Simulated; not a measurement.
`C=[N][GeH]([F])[Cl]` + H₂S → `[F][GeH]([SH])[Cl]` + `C=N` at 298.15 K and 1 bar (ligand exchange at a Ge–N bond).

Computed with an electronic-structure code on PBE0-D4/def2-TZVP structures; ΔE is electronic, products minus reactants. CCSD(T)/CBS adds triple-zeta CCSD(T) − MP2 to the extrapolated MP2 energy (def2 sets, frozen cores). This one scheme is used for every species. For Ge outer-core shells are correlated without core-valence functions, which leaves a few kJ/mol of doubt a bond. Scalar relativity is left out up to krypton. Each species was taken in one conformer, which may not be the lowest.

```csv
species,CCSD(T)/CBS energy (Eh),H − E (kJ/mol),S (J/(mol·K))
`C=[N][GeH]([F])[Cl]`,-2730.30204,131.9,348.1
H₂S,-398.97279,49.9,205.7
`[F][GeH]([SH])[Cl]`,-3034.76350,74.8,341.9
`C=N`,-94.52360,115.3,227.0
```

H − E and S are ideal-gas, rigid-rotor, harmonic terms from PBE0-D4/def2-TZVP, for one conformer and one mirror image of each species. 1 Eh = 2625.50 kJ/mol, R = 8.31446 J/(mol·K).

Task: By hand: ΔE, ΔH, ΔS and ΔG.

Result: ΔE = (-3034.76350) + (-94.52360) − (-2730.30204) − (-398.97279) = -0.01227 Eh = -32.2 kJ/mol. Δ(H − E) = 74.8 + 115.3 − 131.9 − 49.9 = 8.3, so ΔH = -23.9 kJ/mol. ΔS = 341.9 + 227.0 − 348.1 − 205.7 = 15.1 J/(mol·K). ΔG = -23.9 − 298.15 × (15.1)/1000 = -28.4 kJ/mol.

Task: By hand: the equilibrium constant, and the temperature at which ΔG would vanish if ΔH and ΔS stayed fixed.

Result: log₁₀ K = −ΔG/(RT ln 10) = 5.0. ΔH and −TΔS have one sign here, so there is no such temperature.

ΔH outweighs TΔS. A doubt of 5 kJ/mol in ΔE shifts log₁₀ K by 0.9 here. Other conformers and mirror images would add mixing entropy, several J/(mol·K) or more a flexible species. These are equilibria of isolated gas molecules and say nothing of rates. Largest T1 diagnostic: 0.012 (customary marks: 0.02 for closed shells, 0.045 for open ones).

Wall times of runs on species here (3 to 8 atoms): PBE0-D4/def2-TZVP relaxation (4 runs), 0.6 to 39 s each; PBE0-D4/def2-TZVP vibrational analysis (4 runs), 2.9 s to 1.7 min each. They ran on 2 to 4 threads of Intel Xeon 6975P-C (where recorded). Some hosts were shared, and the program was a development build.
